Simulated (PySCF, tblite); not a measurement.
Isomers of C5H10ClFSi, one GFN2-xTB conformer each. Single-point energies are computed at PBE0/pcSseg-1 (PySCF, gas phase, no added dispersion term), electronic only.

**Question.** Rank them by PBE0/pcSseg-1 energy, lowest first (kJ/mol).
A. `[CH3:1][CH2:2]/[C:3]([Cl:4])=[CH:5]\[SiH2:6][CH2:7][F:8]` with C1–C2–C3–Cl4 69°, C3–C5–Si6–C7 71°, C5–Si6–C7–F8 -73°
B. `[CH2:1]=[CH:2][CH2:3][CH2:4][SiH2:5][C@@H:6]([F:7])[Cl:8]` with C1–C2–C3–C4 -117°, C2–C3–C4–Si5 63°, C3–C4–Si5–C6 59°, C4–Si5–C6–F7 -69°
C. `[CH2:1]=[C:2]([CH3:3])[CH2:4][SiH2:5][C@@H:6]([F:7])[Cl:8]` with C1–C2–C4–Si5 102°, C2–C4–Si5–C6 -52°, C4–Si5–C6–F7 171°
D. `[CH2:1]=[C:2]([CH3:3])[SiH2:4][C@@H:5]([F:6])[CH2:7][Cl:8]` with C1–C2–Si4–C5 5°, C2–Si4–C5–F6 49°, Si4–C5–C7–Cl8 55°
E. `[F:1][C@H:2]([Cl:3])[SiH2:4][CH2:5][CH:6]1[CH2:7][CH2:8]1` with F1–C2–Si4–C5 63°, C2–Si4–C5–C6 -172°, Si4–C5–C6–C7 -83°
F. `[CH2:1]=[CH:2][SiH2:3][C@@:4]([CH3:5])([Cl:6])[CH2:7][F:8]` with C1–C2–Si3–C4 117°, C2–Si3–C4–C5 -58°, Si3–C4–C7–F8 56°

**Answer.** A (0.0), F (1.0), C (1.9), D (19.6), B (19.9), E (25.4).

As drawn, the lowest has a C=C bond outside aromatic rings, which the highest lacks; the highest has a three-membered ring, which the lowest lacks. Neighbours about 10 kJ/mol apart or less (CC/C(Cl)=C\[SiH2]CF and C=C[SiH2][C@@](C)(Cl)CF; C=C[SiH2][C@@](C)(Cl)CF and C=C(C)C[SiH2][C@@H](F)Cl; C=C(C)[SiH2][C@@H](F)CCl and C=CCC[SiH2][C@@H](F)Cl; C=CCC[SiH2][C@@H](F)Cl and F[C@H](Cl)[SiH2]CC1CC1) can change places with a better method, another conformer or zero-point energy. GFN2-xTB itself gives, in the same order: 0.0, 28.7, 21.7, 35.9, 47.6, 21.4. Both levels put the same isomer lowest; measured from each level's own lowest isomer, the values differ by up to 27.7 kJ/mol (C=CCC[SiH2][C@@H](F)Cl: 47.6 against 19.9).

**Question.** Which frontier levels, dipoles and rotational constants go with these structures?

**Answer.** 
```json
{"SMILES": "CC/C(Cl)=C\\[SiH2]CF", "HOMO (eV, PBE0/pcSseg-1)": "-7.39", "LUMO (eV)": "-0.77", "dipole (D)": "1.50", "A, B, C (MHz)": "2063, 810.4, 635.2"}
{"SMILES": "C=C[SiH2][C@@](C)(Cl)CF", "HOMO (eV, PBE0/pcSseg-1)": "-7.91", "LUMO (eV)": "-0.55", "dipole (D)": "1.09", "A, B, C (MHz)": "1749, 1009, 799.5"}
{"SMILES": "C=C(C)C[SiH2][C@@H](F)Cl", "HOMO (eV, PBE0/pcSseg-1)": "-7.25", "LUMO (eV)": "0.02", "dipole (D)": "2.82", "A, B, C (MHz)": "1994, 842.2, 743.0"}
{"SMILES": "C=C(C)[SiH2][C@@H](F)CCl", "HOMO (eV, PBE0/pcSseg-1)": "-7.61", "LUMO (eV)": "-0.14", "dipole (D)": "0.65", "A, B, C (MHz)": "2504, 722.5, 593.4"}
{"SMILES": "C=CCC[SiH2][C@@H](F)Cl", "HOMO (eV, PBE0/pcSseg-1)": "-7.51", "LUMO (eV)": "0.10", "dipole (D)": "1.90", "A, B, C (MHz)": "2027, 872.0, 799.4"}
{"SMILES": "F[C@H](Cl)[SiH2]CC1CC1", "HOMO (eV, PBE0/pcSseg-1)": "-7.82", "LUMO (eV)": "0.29", "dipole (D)": "2.09", "A, B, C (MHz)": "2694, 621.8, 584.4"}
```

**Question.** What happens when harmonic zero-point energies from GFN2-xTB frequencies are added?

**Answer.** 
```json
{"SMILES": "CC/C(Cl)=C\\[SiH2]CF", "ZPE (kJ/mol)": "350.9", "electronic (kJ/mol)": "0.0", "with ZPE (kJ/mol)": "1.4"}
{"SMILES": "C=C[SiH2][C@@](C)(Cl)CF", "ZPE (kJ/mol)": "348.6", "electronic (kJ/mol)": "1.0", "with ZPE (kJ/mol)": "0.0"}
{"SMILES": "C=C(C)C[SiH2][C@@H](F)Cl", "ZPE (kJ/mol)": "348.5", "electronic (kJ/mol)": "1.9", "with ZPE (kJ/mol)": "0.8"}
{"SMILES": "C=C(C)[SiH2][C@@H](F)CCl", "ZPE (kJ/mol)": "349.6", "electronic (kJ/mol)": "19.6", "with ZPE (kJ/mol)": "19.7"}
{"SMILES": "C=CCC[SiH2][C@@H](F)Cl", "ZPE (kJ/mol)": "350.0", "electronic (kJ/mol)": "19.9", "with ZPE (kJ/mol)": "20.4"}
{"SMILES": "F[C@H](Cl)[SiH2]CC1CC1", "ZPE (kJ/mol)": "353.3", "electronic (kJ/mol)": "25.4", "with ZPE (kJ/mol)": "29.1"}
```

The zero-point energies span 4.8 kJ/mol. C=C[SiH2][C@@](C)(Cl)CF becomes the lowest.

**Question.** As an exercise, what shares would exp(−E/RT) give at 298.15 K from these electronic energies alone (no entropy, no degeneracies)?

**Answer.** RT = 2.479 kJ/mol: CC/C(Cl)=C\[SiH2]CF 46.8 %, C=C[SiH2][C@@](C)(Cl)CF 31.3 %, C=C(C)C[SiH2][C@@H](F)Cl 21.8 %, C=C(C)[SiH2][C@@H](F)CCl under 0.1 %, C=CCC[SiH2][C@@H](F)Cl under 0.1 %, F[C@H](Cl)[SiH2]CC1CC1 under 0.1 %.

Wall-clock times with 18 atoms in the input: PBE0/pcSseg-1 NMR shielding in PySCF (6 runs), 33 to 67 s each. They ran on one thread of various Arm Neoverse processors. The hosts were shared, so the times are rough.
